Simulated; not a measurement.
Reactions of CH8AlBSi2, SMILES `[AlH2][CH]1[SiH2]B1[SiH3]`.

Gas-phase electronic energies from the program, PBE0-D4/def2-TZVP geometries. CCSD(T)/CBS is the MP2 limit (def2-TZVPP, def2-QZVPP) plus CCSD(T) − MP2 in def2-TZVPP, frozen cores. This one scheme is used for every species. Each species was taken in one conformer, which may not be the lowest. Close contacts that the SMILES don't draw, and that count in the energies: H···Al 1.99 Å in `[AlH2][CH]1[SiH2]B1[SiH3]`; H···Al 1.95 Å in `CB[NH][AlH2]`.

Problem. Order these by ΔE at CCSD(T)/CBS, lowest first. (An estimate is asked.)
A. `[AlH2][CH]1[SiH2]B1[SiH3]` + `CBC` → `C[B](C)[AlH2]` + `[SiH3]B1C[SiH2]1`
B. `[AlH2][CH]1[SiH2]B1[SiH3]` + `N=C=CO` → `N=C=C[O][AlH2]` + `[SiH3]B1C[SiH2]1`
C. `[AlH2][CH]1[SiH2]B1[SiH3]` + `CBN` → `CB[NH][AlH2]` + `[SiH3]B1C[SiH2]1`
D. `[AlH2][CH]1[SiH2]B1[SiH3]` + `[AlH2][SH]` → `[AlH2][S][AlH2]` + `[SiH3]B1C[SiH2]1`
E. `[AlH2][CH]1[SiH2]B1[SiH3]` + `CC(O)O` → `CC(O)[O][AlH2]` + `[SiH3]B1C[SiH2]1`

Solution. B (-12.0 kcal/mol), E (-9.8 kcal/mol), D (-7.5 kcal/mol), C (+3.7 kcal/mol), A (+32.0 kcal/mol).

Largest T1 diagnostic: 0.015, for `N=C=C[O][AlH2]`.

Wall-clock times of runs on species here (5 to 13 atoms): PBE0-D4/def2-TZVPP single point (12 runs), 1.6 to 4.9 s each; PBE0-D4/def2-TZVP vibrational analysis (12 runs), 32 s to 3.9 min each. They ran on 2 to 4 threads of various AMD EPYC and Arm Neoverse processors (where recorded). Some hosts were shared, and the program was a development build.
